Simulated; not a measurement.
Th LXXI, configuration [Ar] 3d2. Calculated with a radial shooting solver on a logarithmic mesh with Libxc functionals: scalar-relativistic Kohn-Sham, SCAN, spin-polarised, spherical densities, finite nucleus; open shells are filled with parallel spins first (spin-orbit coupling, left out, can overturn this in heavy ions); meta-GGA in the generalised Kohn-Sham scheme; Fermi nuclear charge, rms radius 5.7848 fm.

Radial electron density D(r) = 4 pi r^2 rho(r):

r (bohr),D(r) (e/bohr),spin D(r)
0.001054,20.98,-0.000448
0.001308,27.78,-0.000589
0.001624,36.35,-0.000763
0.002015,46.90,-0.000971
0.002501,59.45,-0.00121
0.003104,73.75,-0.00147
0.003821,88.52,-0.00171
0.004743,103.7,-0.00190
0.005886,116.8,-0.00193
0.007306,125.8,-0.00155
0.009067,128.7,-0.000101
0.01125,125.3,0.00434
0.01385,118.3,0.0169
0.0172,112.6,0.0521
0.02134,115.5,0.148
0.02649,130.3,0.392
0.03287,151.5,0.967
0.0408,163.3,2.18
0.05023,151.4,4.33
0.06234,116.8,7.84
0.07737,84.13,12.2
0.09603,76.96,15.9
0.1192,86.74,16.5
0.1467,81.93,13.1
0.1821,52.19,7.36
0.226,20.19,2.70
0.2805,4.326,0.589
0.3482,0.4575,0.0673
0.4321,0.02061,0.00346

D(r) has 3 maxima, at r = 0.00892, 0.0411, 0.128 bohr, and minima at 0.0182, 0.0908 bohr, inside which lie 1.87, 10.69 electrons.

Run time: the run behind this needed 0.17 s (wall time) on one thread (processor not recorded).
